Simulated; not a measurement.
Kinetic energies: the exact non-interacting value of the Kohn-Sham orbitals and orbital-free approximations, in hartree. Species: He [He]; Br25+ [Ne]; Be2+ [He]; Te4+ [Kr] 4d10 5s2. Method: non-relativistic Kohn-Sham, PBE, spin-polarised, spherical densities, point nucleus; computed with a radial shooting solver on a logarithmic mesh with Libxc functionals. Every spin shell is full or empty, so the densities are truly spherical. Functionals are evaluated on that one density, not self-consistently.

functional           He    Br25+     Be2+     Te4+
exact           2.85595  2158.12  13.5758  6608.06
Thomas-Fermi     2.5348   2023.5   12.295   6262.1
von Weizsacker   2.8559   1231.6   13.576   2713.5
TF + vW          5.3907   3255.0   25.871   8975.6
TF + vW/9        2.8521   2160.3   13.804   6563.6
TF + vW/5        3.1060   2269.8   15.011   6804.8
LC94             2.8432   2174.1   13.747   6612.6
APBEK            2.8415   2175.7   13.731   6616.0
revAPBEK         2.8667   2182.7   13.852   6627.5
Perdew 92        2.8527   2160.6   13.807   6564.2
Thakkar          2.8523   2167.0   13.781   6569.5
Pearson          2.7157   2139.7   13.133   6548.0
LKT              4.5364   2791.6   21.874   7858.7
PG1              4.3170   2676.2   20.859   7590.1
DePristo-Kress   2.8442   2174.9   13.803   6601.6
Ernzerhof        2.9439   2177.6   14.296   6581.6

Timing: 4 timed runs behind this needed 0.11 to 0.28 s of wall time each, on one thread (processor not recorded).
